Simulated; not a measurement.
Q: These are the eigenvalues of the occupied orbitals of an atom or ion with whole-number occupations (eV). All-electron calculation, Dirac Kohn-Sham, PBE, spin-unpolarised, spherical densities, finite nucleus; Fermi nuclear charge, rms radius of each element as measured or else 0.836 A^(1/3) + 0.57 fm. Program: a radial shooting solver on a logarithmic mesh with Libxc functionals.

| orbital | eigenvalue |
|---|---|
| 1s1/2 | -104699.1 |
| 2s1/2 | -19858.04 |
| 2p1/2 | -19166.99 |
| 2p3/2 | -16088.71 |
| 3s1/2 | -5489.377 |
| 3p1/2 | -5172.623 |
| 3p3/2 | -4469.719 |
| 3d3/2 | -3955.563 |
| 3d5/2 | -3809.366 |
| 4s1/2 | -1894.509 |
| 4p1/2 | -1752.563 |
| 4p3/2 | -1569.649 |
| 4d3/2 | -1339.460 |
| 4d5/2 | -1304.777 |
| 4f5/2 | -1003.209 |
| 4f7/2 | -994.1947 |

Which element is it, and in what charge state? The configuration may be excited. Open shells, if any, fill j = l - 1/2 first.

A: Z = 88, radium, charge +28: Ra28+ in [Kr] 4d10 4f14. The list shows which subshells hold electrons but not how many an open one holds; the 1s level, -3847.6 hartree, gives Z - s = 87.7 by -(Z - s)^2/2, which with screening and relativity narrows Z to a few neighbours, and the depths of the outer levels then fix element, charge and occupations together.

Run time: the run behind this took 0.13 s on one thread (processor not recorded).
